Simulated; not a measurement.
Reactions of `CC(C)F`.

Program: an electronic-structure code. Geometries: PBE0-D4/def2-TZVP. ΔE: electronic, gas phase. CCSD(T)/CBS adds triple-zeta CCSD(T) − MP2 to the extrapolated MP2 energy (def2 sets, frozen cores). This one scheme is used for every species. DFT in def2-TZVPP. B3LYP here is the variant with VWN-RPA as its local correlation; programs differ in this. For Ga, Se outer-core shells are correlated without core-valence functions, which leaves a few kJ/mol of doubt a bond. Scalar relativity is left out up to krypton. Each species was taken in one conformer, which may not be the lowest.

```json
{"reaction": "`CC(C)F` + `C=C(O)Cl` → `C=C(Cl)OC` + `CCF`", "CCSD/CBS(def2) (kJ/mol)": "62", "B3LYP-D4 (kJ/mol)": "53", "HF/CBS(def2) (kJ/mol)": "53", "PBE-D4 (kJ/mol)": "58"}
{"reaction": "`CC(C)F` + H–F → `CC(F)F` + CH₄", "CCSD/CBS(def2) (kJ/mol)": "11", "B3LYP-D4 (kJ/mol)": "-4", "HF/CBS(def2) (kJ/mol)": "-13", "PBE-D4 (kJ/mol)": "-2"}
{"reaction": "`CC(C)F` + `O[Si]1(F)CO1` → `CO[Si]1(F)CO1` + `CCF`", "CCSD/CBS(def2) (kJ/mol)": "77", "B3LYP-D4 (kJ/mol)": "67", "HF/CBS(def2) (kJ/mol)": "62", "PBE-D4 (kJ/mol)": "73"}
{"reaction": "`CC(C)F` + CH₄ → `CC(C)C` + H–F", "CCSD/CBS(def2) (kJ/mol)": "-20", "B3LYP-D4 (kJ/mol)": "-4", "HF/CBS(def2) (kJ/mol)": "6", "PBE-D4 (kJ/mol)": "-9"}
{"reaction": "`CC(C)F` + `[NH2][Ga]([Cl])[Cl]` → `CC(C)[NH][Ga]([Cl])[Cl]` + H–F", "CCSD/CBS(def2) (kJ/mol)": "-3", "B3LYP-D4 (kJ/mol)": "5", "HF/CBS(def2) (kJ/mol)": "28", "PBE-D4 (kJ/mol)": "1"}
{"reaction": "`CC(C)F` + `CO[SiH](C)Cl` → `CC[SiH](Cl)OC` + `CCF`", "CCSD/CBS(def2) (kJ/mol)": "26", "B3LYP-D4 (kJ/mol)": "24", "HF/CBS(def2) (kJ/mol)": "25", "PBE-D4 (kJ/mol)": "24"}
{"reaction": "`CC(C)F` + H₂S → `CC(F)S` + CH₄", "CCSD/CBS(def2) (kJ/mol)": "14", "B3LYP-D4 (kJ/mol)": "7", "HF/CBS(def2) (kJ/mol)": "21", "PBE-D4 (kJ/mol)": "3"}
{"reaction": "`CC(C)F` + `C[Se]C=N` → `C/N=C\\[Se]C` + `CCF`", "CCSD/CBS(def2) (kJ/mol)": "29", "B3LYP-D4 (kJ/mol)": "23", "HF/CBS(def2) (kJ/mol)": "33", "PBE-D4 (kJ/mol)": "21"}
```

(1) Give the CCSD(T)/CBS values in the same order. (Estimate.)

Largest T1 diagnostic: 0.013, for `O[Si]1(F)CO1`.

Results:

(1) Computed: 62, 12, 78, -22, -7, 26, 11, 27 kJ/mol.

Wall-clock times of runs on species here (2 to 15 atoms): PBE-D4/def2-TZVPP single point (18 runs), 0.2 to 16 s each on 2 to 4 threads, plus one NVIDIA H100 GPU for 2 of the runs; B3LYP-D4/def2-TZVPP single point (18 runs), 0.25 to 20 s each on 2 to 4 threads, plus one NVIDIA H100 GPU for 2 of the runs; PBE0-D4/def2-TZVP relaxation (18 runs), 0.6 s to 1.9 min each on 2 to 4 threads, plus one NVIDIA H100 GPU for 2 of the runs; PBE0-D4/def2-TZVP vibrational analysis (14 runs), 1.2 s to 4.8 min each on 2 to 4 threads, plus one NVIDIA H100 GPU for one of the runs. They ran on various AMD EPYC, Arm Neoverse and Intel Xeon processors (where recorded). Some hosts and some GPUs were shared, and the program was a development build.
